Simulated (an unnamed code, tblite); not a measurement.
Spin states of W(NtBu)2F2 (C8H18F2N2W), each relaxed with PBE-D4/def2-SVP in the unnamed code. Electronic energies in the gas phase.

In the def2 sets W takes a core potential; there is no spin–orbit coupling. The xTB rows come from tblite.

Singlet geometry:

Cartesian coordinates in Å:
```
W -1.1437 1.8288 0.2699
N 0.0763 1.2024 1.3759
C 1.0937 0.3880 2.0026
C 2.0784 -0.1359 0.9388
C 0.4094 -0.7877 2.7293
C 1.8431 1.2791 3.0163
H 2.5301 0.7057 0.3768
H 2.8938 -0.7172 1.4151
H 1.5608 -0.7974 0.2168
H 1.1613 -1.4164 3.2482
H -0.3122 -0.4123 3.4814
H -0.1426 -1.4244 2.0096
H 2.3239 2.1346 2.5018
H 1.1391 1.6811 3.7713
H 2.6281 0.6966 3.5401
N -1.3018 0.7542 -1.1194
C -1.1048 -0.3706 -2.0091
C -1.1432 -1.6824 -1.2002
C 0.2515 -0.2124 -2.7258
C -2.2537 -0.3532 -3.0400
H -2.1043 -1.7760 -0.6561
H -1.0338 -2.5589 -1.8709
H -0.3216 -1.7103 -0.4573
H 0.4155 -1.0456 -3.4393
H 0.2844 0.7414 -3.2885
H 1.0827 -0.2093 -1.9937
H -3.2338 -0.4478 -2.5312
H -2.2494 0.5981 -3.6077
H -2.1462 -1.1927 -3.7571
F -0.4795 3.4808 -0.3938
F -2.8014 1.7594 1.1965
```

Triplet geometry:

Cartesian coordinates in Å:
```
W -1.213 -1.328 0.875
N 0.596 -1.143 0.789
C 1.922 -0.821 1.217
C 1.981 0.667 1.628
C 2.902 -1.106 0.060
C 2.257 -1.721 2.435
H 1.269 0.872 2.452
H 3.003 0.933 1.965
H 1.714 1.315 0.770
H 3.943 -0.879 0.366
H 2.845 -2.169 -0.245
H 2.652 -0.480 -0.820
H 1.551 -1.529 3.267
H 2.195 -2.791 2.159
H 3.286 -1.504 2.787
N -1.566 0.152 -0.126
C -1.857 0.928 -1.291
C -0.508 1.507 -1.795
C -2.812 2.077 -0.902
C -2.489 0.036 -2.381
H 0.197 0.689 -2.040
H -0.683 2.116 -2.706
H -0.048 2.151 -1.021
H -3.026 2.716 -1.782
H -3.771 1.672 -0.521
H -2.362 2.704 -0.108
H -1.798 -0.785 -2.661
H -3.433 -0.414 -2.014
H -2.716 0.631 -3.289
F -2.653 -1.259 2.139
F -1.377 -3.236 0.794
```

Run but left out: HF/def2-SVP, MP2/def2-SVP (triplet: ⟨S²⟩ 2.33, where a pure state has 2.00).

Only these spin states were relaxed.

```csv
level,triplet − singlet (kcal/mol),lowest of these
GFN1-xTB,69.4,singlet
PBE-D4/def2-SVP,51.9,singlet
```

(1) Estimate the rows for GFN2-xTB, PBE0-D4/def2-SVP.

(2) How do the metal–ligand distances follow the spin state?

## Answers

(1) 
```csv
level,triplet − singlet (kcal/mol),lowest of these
GFN2-xTB,38.0,singlet
PBE0-D4/def2-SVP,50.3,singlet
```

The xTB methods have no spin-polarisation term.

(2) 
```
  state  donor atoms  mean metal–ligand distance (Å)  range (Å)  Mulliken spin on the metal (PBE0)
singlet            4                           1.831  1.76–1.90                                  0
triplet            4                           1.869  1.82–1.92                               0.72
```

⟨S²⟩ at PBE0-D4/def2-TZVP: singlet 0.00 (pure 0.00).

Wall time of the runs with 31 atoms in the input: PBE-D4/def2-SVP single point in the unnamed code (2 runs), 9.5 to 15 s each on 4 threads; PBE0-D4/def2-SVP single point in the unnamed code (2 runs), 18 to 19 s each on 4 threads; PBE-D4/def2-SVP relaxation in the unnamed code (2 runs), 49 s to 9.4 min each on 4 threads. They ran on Arm Neoverse V1. Each time covers all that its run computed. The hosts were shared, and the unnamed code was a development build.
